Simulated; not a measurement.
Species: Bk96+. Configuration: 1s1.

Method: non-relativistic Kohn-Sham, LDA (Slater exchange, Perdew-Wang correlation), spin-unpolarised, spherical densities, point nucleus; relativity is left out, which matters for an element this heavy; without spin polarisation the odd electron is poorly described; computed with a radial shooting solver on a logarithmic mesh with Libxc functionals.

Energy parts (eV):
part                      energy
total                 -127757.22
kinetic                127753.65
electron-nucleus      -255769.45
Hartree                   823.85
exchange-correlation     -565.27

Orbitals (lengths in bohr, moments of r in powers of bohr; r(max) is where P^2 peaks):
| orbital | occ. | eigenvalue (eV) | r(max) | <r^4> | <r^2> | <1/r> |
|---|---|---|---|---|---|---|
| 1s | 1 | -127120.6 | 0.01032 | 2.558e-07 | 0.0003197 | 96.90 |

The highest occupied level is 1s at -127121 eV. The density falls to 0.001 e/bohr^3 at r = 0.10 bohr. For comparison, the ionisation energy in NIST's Atomic Spectra Database is 149398 eV (theoretical). In exact Kohn-Sham theory the highest level is minus the ionisation energy, but local and semilocal functionals leave it too shallow, through self-interaction and a potential that decays too fast; potentials with the right tail come closer. Virial ratio -V/T = 2.00003.

Time and hardware: the run behind this took 0.02 s of wall time on one thread (processor not recorded).
